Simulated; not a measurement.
A set of 12 reactions (ligand exchange), with CCSD(T)/CBS values in kJ/mol:

```csv
reaction,ΔE
`BO[SiH](C)F` + HBr → `BO[SiH](C)Br` + H–F,45.7
`C[SiH](O)Cl` + CH₃OH → `CO[SiH](O)Cl` + CH₄,-115.0
`[OH][Ge][SH]` + H₂S → `[SH][Ge][SH]` + H₂O,-18.2
`F[SiH](F)[Si](F)(F)F` + `C=C=N` → `C=C=N[SiH](F)F` + `F[SiH](F)F`,-113.9
`CBSCF` + H₂S → `CBS` + `FCS`,1.5
`BCB` + `BC(O)O` → `BOC(B)O` + `BC`,-103.3
`C[CH]([SiH3])[GeH3]` + `[SH][GeH3]` → `[GeH3][S][GeH3]` + `CC[SiH3]`,-59.5
`N[SiH]([AsH2])C=O` + CH₃OH → `CO[AsH2]` + `N[SiH2]C=O`,58.4
`C[O][Ge]([F])([F])[F]` + NH₃ → `[NH2][Ge]([F])([F])[F]` + CH₃OH,12.7
`[SiH3][O][AlH][Br]` + HBr → `[Br][AlH][Br]` + `O[SiH3]`,0.3
`[SiH3][SiH2][SiH2][GeH3]` + `[SiH3]S` → `[SiH3][S][GeH3]` + `[SiH3][SiH2][SiH3]`,-26.0
`CNB(Cl)Cl` + `N=C=O` → `O=C=NB(Cl)Cl` + CH₃NH₂,42.4
```

Isolated molecules relaxed with PBE0-D4/def2-TZVP; ΔE leaves out vibrations. CBS: MP2 limit from def2 TZ/QZ plus the TZ coupled-cluster correction, frozen cores. This one scheme is used for every species. Functionals use def2-TZVPP. B3LYP here is the variant with VWN-RPA as its local correlation; programs differ in this. For As, Br, Ge outer-core shells are correlated without core-valence functions, which leaves a few kJ/mol of doubt a bond. Scalar relativity is left out up to krypton. One conformer a species, not always the lowest. Close contacts that the SMILES don't draw, and that count in the energies: O···B 1.66 Å in `BC(O)O`; B···O 1.72 Å in `BOC(B)O`.

Q: Give the mean, mean absolute and largest difference (level minus CCSD(T)/CBS, kJ/mol) for: PBE0-D4, B3LYP-D4, ωB97X-V, B2PLYP, r2SCAN, B3LYP, HF/def2-TZVPP, SCS-MP2/def2-TZVPP, CCSD/def2-TZVPP, CCSD(T)/def2-TZVPP, HF/def2-QZVPP, SCS-MP2/def2-QZVPP, HF/CBS(def2), CCSD/CBS(def2). (An estimate is asked.)

A: Computed: 
| level | mean | mean absolute | largest |
| --- | --- | --- | --- |
| PBE0-D4 | 0.8 | 5.7 | 14.5 |
| B3LYP-D4 | -0.4 | 4.6 | -7.4 |
| ωB97X-V | 0.9 | 4.0 | 11.5 |
| B2PLYP | -1.0 | 5.2 | 11.4 |
| r2SCAN | 0.3 | 3.0 | -7.5 |
| B3LYP | -0.6 | 6.2 | 15.9 |
| HF/def2-TZVPP | -6.2 | 12.7 | 21.4 |
| SCS-MP2/def2-TZVPP | -1.5 | 5.7 | -11.2 |
| CCSD/def2-TZVPP | 0.7 | 3.5 | 9.6 |
| CCSD(T)/def2-TZVPP | 1.0 | 2.6 | 6.6 |
| HF/def2-QZVPP | -6.2 | 13.7 | 23.7 |
| SCS-MP2/def2-QZVPP | -2.1 | 4.8 | -10.3 |
| HF/CBS(def2) | -6.2 | 13.8 | 24.0 |
| CCSD/CBS(def2) | -0.3 | 1.3 | 3.0 |

The largest T1 diagnostic in the set is 0.018, for `N=C=O` (customary mark 0.02).

CCSD(T)/CBS is a level of theory with its own doubt, and the functionals carry their triple-zeta basis error, so these figures describe this set and don't rank the functionals.

Wall times of runs on species here (2 to 14 atoms): PBE0-D4/def2-TZVPP single point (44 runs), 0.15 to 24 s each on 2 to 8 threads, plus one NVIDIA H100 GPU for one of the runs; wB97X-V/def2-TZVPP single point (44 runs), 0.4 to 27 s each on 2 to 8 threads, plus one NVIDIA H100 GPU for one of the runs; MP2/def2-QZVPP single point (33 runs), 3.5 s to 1.8 min each on 2 to 8 threads, plus one NVIDIA H100 GPU for 3 of the runs; PBE0-D4/def2-TZVP vibrational analysis (37 runs), 0.8 s to 3.8 min each on 2 to 8 threads. They ran on various AMD EPYC, Arm Neoverse and Intel Xeon processors (where recorded). Some hosts and some GPUs were shared with other jobs. The program was a development build.
